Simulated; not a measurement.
Values are calculated unless marked as measured or tabulated.
Problem. These are the eigenvalues of the occupied orbitals of an atom or ion with whole-number occupations (Ry). Level of theory: Dirac Kohn-Sham, exchange-only PBE, spin-unpolarised, spherical densities, finite nucleus; Fermi nuclear charge, rms radius of each element as measured or else 0.836 A^(1/3) + 0.57 fm (a radial shooting solver on a logarithmic mesh with Libxc functionals).

| orbital | eigenvalue |
|---|---|
| 1s1/2 | -9974.231 |
| 2s1/2 | -1944.531 |
| 2p1/2 | -1883.314 |
| 2p3/2 | -1496.261 |
| 3s1/2 | -532.8663 |
| 3p1/2 | -504.3507 |
| 3p3/2 | -413.5975 |
| 3d3/2 | -368.5011 |
| 3d5/2 | -350.7862 |
| 4s1/2 | -171.6894 |
| 4p1/2 | -158.4634 |
| 4p3/2 | -133.8477 |
| 4d3/2 | -112.8662 |
| 4d5/2 | -108.4212 |
| 4f5/2 | -80.84642 |
| 4f7/2 | -79.61283 |
| 5s1/2 | -69.77229 |
| 5p1/2 | -64.18485 |
| 5p3/2 | -57.17342 |
| 5d3/2 | -48.61166 |
| 5d5/2 | -47.41331 |

Which element is it, and in what charge state? The configuration may be excited. Open shells, if any, fill j = l - 1/2 first.

Solution. Z = 98, californium, charge +24: Cf24+ in [Xe] 4f14 5d6. The list shows which subshells hold electrons but not how many an open one holds; the 1s level, -4987.1 hartree, gives Z - s = 99.9 by -(Z - s)^2/2, which with screening and relativity narrows Z to a few neighbours, and the depths of the outer levels then fix element, charge and occupations together.

The calculation behind this took 0.16 s of wall time on one thread (processor not recorded).
